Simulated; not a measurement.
Rb+, configuration [Kr].

All-electron calculation, scalar-relativistic Kohn-Sham, PBE, spin-polarised, spherical densities, point nucleus. Program: a radial shooting solver on a logarithmic mesh with Libxc functionals.

Energy parts (hartree):
part                       energy
total                 -2981.04383
kinetic                3053.09053
electron-nucleus      -7176.71793
Hartree                1243.14129
exchange-correlation   -100.55773

Orbitals (lengths in bohr, moments of r in powers of bohr; r(max) is where P^2 peaks):
orbital	occ.	eigenvalue (hartree)	<r^2>	r(max)	<r^4>
1s	2	-552.6954	0.002187	0.02629	0.00001234
2s	2	-74.01396	0.03729	0.1496	0.002400
2p	6	-65.63536	0.02943	0.1196	0.001732
3s	2	-11.16379	0.2994	0.4509	0.1412
3p	6	-8.47646	0.3145	0.4465	0.1655
3d	10	-4.03298	0.3382	0.3932	0.2383
4s	2	-1.38291	2.408	1.261	9.123
4p	6	-0.79564	3.405	1.427	19.55

The highest occupied level is 4p at -21.651 eV. The density falls to 0.001 e/bohr^3 at r = 3.64 bohr.

The calculation behind this took 0.3 s (wall time) on one thread (processor not recorded).
